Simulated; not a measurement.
Values are calculated unless marked as measured or tabulated.
Species: U2+. Configuration: [Rn] 5f4 (the NIST ground configuration).

Code: a radial shooting solver on a logarithmic mesh with Libxc functionals. Model: scalar-relativistic Kohn-Sham, PBE, spin-polarised, spherical densities, point nucleus; open shells are filled with parallel spins first (spin-orbit coupling, left out, can overturn this in heavy ions).

Energy parts (eV):
part                       energy
total                  -761333.61
kinetic                 896633.60
electron-nucleus      -1927650.39
Hartree                 282523.34
exchange-correlation    -12840.17

Orbitals (lengths in bohr, moments of r in powers of bohr):
orbital,occ.,eigenvalue (eV),<r>,<1/r>
1s down,1,-116119.7,0.01363,123.1
1s up,1,-116119.7,0.01363,123.1
2s up,1,-21718.12,0.05726,28.98
2s down,1,-21718.11,0.05726,28.98
2p up,3,-18031.13,0.05340,24.15
2p down,3,-18031.13,0.05340,24.15
3s up,1,-5489.636,0.1478,10.68
3s down,1,-5489.324,0.1478,10.68
3p up,3,-4466.726,0.1521,9.319
3p down,3,-4466.402,0.1521,9.319
3d up,5,-3582.683,0.1383,8.647
3d down,5,-3582.433,0.1383,8.647
4s up,1,-1405.233,0.3201,4.657
4s down,1,-1405.027,0.3201,4.656
4p up,3,-1071.282,0.3449,4.093
4p down,3,-1071.113,0.3449,4.092
4d up,5,-736.2538,0.3580,3.697
4d down,5,-736.0709,0.3580,3.697
4f up,7,-381.1610,0.3547,3.352
4f down,7,-380.8637,0.3546,3.353
5s up,1,-319.1085,0.6677,2.094
5s down,1,-318.0644,0.6666,2.099
5p up,3,-216.3179,0.7529,1.803
5p down,3,-214.8839,0.7511,1.809
5d up,5,-108.5224,0.8873,1.490
5d down,5,-106.6438,0.8846,1.496
6s up,1,-58.9386,1.482,0.8873
6s down,1,-56.7487,1.490,0.8822
6p up,3,-34.7450,1.830,0.7034
6p down,3,-32.9595,1.851,0.6942
5f up,4,-14.1202,1.524,0.8871
5f down,0,-12.1002,1.578,0.8686

The highest occupied level is 5f up at -14.120 eV. For comparison, the ionisation energy in NIST's Atomic Spectra Database is 19.8 eV (measured). In exact Kohn-Sham theory the highest level is minus the ionisation energy, but local and semilocal functionals leave it too shallow, through self-interaction and a potential that decays too fast; potentials with the right tail come closer.

The run behind this needed 0.48 s on one thread (processor not recorded).
